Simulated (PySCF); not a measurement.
Finite-field polarisability of Sb (antimony, neutral)

[Kr] 4d10 5s2 5p3, high-spin 4S determinant. Calculation: PySCF 2.14, in aug-cc-pwCVTZ-DK3; the spin-free X2C one-electron Hamiltonian (Gaussian nucleus). Frozen: [Kr] 4d10. Energy changes in a uniform field (μhartree):

| axis | F (au) | HF | MP2 | CCSD | CCSD(T) |
| --- | --- | --- | --- | --- | --- |
| x | 0.0021 | -97.641 | -97.380 | -97.501 | -97.703 |
| x | 0.0042 | -390.830 | -389.788 | -390.271 | -391.084 |

Q: Derive α along x at CCSD(T) from the two fields.

A: With ΔE = −αF²/2 − γF⁴/24, α = −(16 ΔE(F) − ΔE(2F))/(6F²) = 44.30 bohr³.

Q: And the mean polarisability at each level?

A: HF 44.27, MP2 44.15, CCSD 44.21, CCSD(T) 44.30 bohr³. Reference: 43 ± 2 bohr³ (recommended; Schwerdtfeger and Nagle, table of static dipole polarizabilities (2023 update)).
